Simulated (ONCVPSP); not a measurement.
## Al: excitation energies, all-electron against ONCV

| Item | Value |
| --- | --- |
| Element | Al (Z = 13) |
| Generator | ONCVPSP 4.0.1 |
| Type | optimised norm-conserving Vanderbilt (ONCV) |
| Functional | PBEsol |
| Relativity | scalar-relativistic |
| Frozen core | [Ne] |
| Valence charge | 3 |
| Reference configuration | 3s1.75 3p1.25 |
| Partial waves | 3s: rc 1.90 bohr, ncon 3, nbas 8, qcut 2.7 1/bohr, 2 projectors, debl 2.5 Ha; 3p: rc 2.30 bohr, ncon 4, nbas 8, qcut 3.1 1/bohr, 2 projectors, debl 3.8 Ha; d scattering state at 0.29 Ha: rc 2.45 bohr, ncon 4, nbas 8, qcut 3.4 1/bohr, 3 projectors, debl 1.7 Ha |
| Local potential | polynomial inside 1.60 bohr (lpopt 5, dvloc0 3 Ha) |
| Core correction | Teter function, fcfact 5.5, rcfact 1.65 |

Energies are relative to the spin-unpolarised reference configuration 3s1.75 3p1.25; without spin polarisation the order of configurations can differ from experiment.

```json
{"valence configuration": "3s2 3p1", "charge": "0", "ΔE all-electron (eV)": "-1.262", "error AE − PS (meV)": "-1.3"}
{"valence configuration": "3s2 3p0", "charge": "+1", "ΔE all-electron (eV)": "4.474", "error AE − PS (meV)": "+2.7"}
{"valence configuration": "3s1 3p0", "charge": "+2", "ΔE all-electron (eV)": "23.644", "error AE − PS (meV)": "-95"}
{"valence configuration": "3s1 3p2", "charge": "0", "ΔE all-electron (eV)": "3.857", "error AE − PS (meV)": "-6.6"}
```

Levels in the configuration 3s1 3p2:

```tsv
level	all-electron (eV)	pseudo (eV)
3s	-8.531	-8.555
3p	-3.324	-3.328
```

Time and hardware: the ONCVPSP run behind this needed 3.9 s of wall time on one thread (processor not recorded).
